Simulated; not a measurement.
All-electron atom: Ho+ in [Kr] 4d10 4f11 5s2 5p5.5 6s1 6p0.5 (fractional occupations, a model configuration). Calculated with a radial shooting solver on a logarithmic mesh with Libxc functionals: Dirac Kohn-Sham, PBEsol, spin-unpolarised, spherical densities, finite nucleus; open shells are shared between the two j in proportion to 2j + 1; Fermi nuclear charge, rms radius 5.2022 fm.

X-ray form factor f0, the Fourier transform of the density (f0(0) = 66):

sin(theta)/lambda (1/angstrom)  f0 (electrons)
0.05                                    64.942
0.1                                     62.397
0.15                                    59.275
0.2                                     55.947
0.25                                    52.545
0.3                                     49.196
0.4                                     43.073
0.5                                     37.938
0.6                                     33.656
0.8                                     26.943
1                                       22.171
1.25                                    18.324
1.5                                     15.895
2                                       12.374

Cost: the calculation behind this took 0.17 s on one thread of Arm Neoverse V2. The host was shared with other jobs.
